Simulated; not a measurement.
Values are calculated unless marked as measured or tabulated.
All-electron atom: Br13+ in [He] 2s2 2p5 3s2 3p6 3d5 (not the ground configuration).

Level of theory: non-relativistic Kohn-Sham, PBE, spin-polarised, spherical densities, point nucleus; open shells are filled with parallel spins first (a radial shooting solver on a logarithmic mesh with Libxc functionals).

Energy parts (hartree):
part                       energy
total                 -2441.53785
kinetic                2440.56896
electron-nucleus      -5518.76667
Hartree                 713.23566
exchange-correlation    -76.57579

Orbitals (lengths in bohr, moments of r in powers of bohr; <r^-3> diverges for s and p1/2):
orbital  occ.  eigenvalue (hartree)       <r^4>  <1/r>  <r^-3>
1s up       1             -499.1488  0.00001655  34.50       -
1s down     1             -498.9461  0.00001652  34.51       -
2s up       1             -78.25296    0.003172  7.740       -
2s down     1             -77.61591    0.003165  7.747       -
2p up       3             -72.54423    0.002160  7.714    1299
2p down     2             -71.92524    0.002153  7.721    1302
3s up       1             -21.42588      0.1386  2.781       -
3s down     1             -21.01071      0.1431  2.752       -
3p up       3             -19.34022      0.1391  2.709   233.6
3p down     3             -18.90568      0.1450  2.677   227.1
3d up       5             -15.72257      0.1218  2.580   35.24
3d down     0             -15.21310      0.1314  2.544   34.09

The highest occupied level is 3d up at -427.83 eV. The electron density at the nucleus is 2.972e+04 e/bohr^3.

The calculation behind this took 0.09 s of wall time on one thread (processor not recorded).
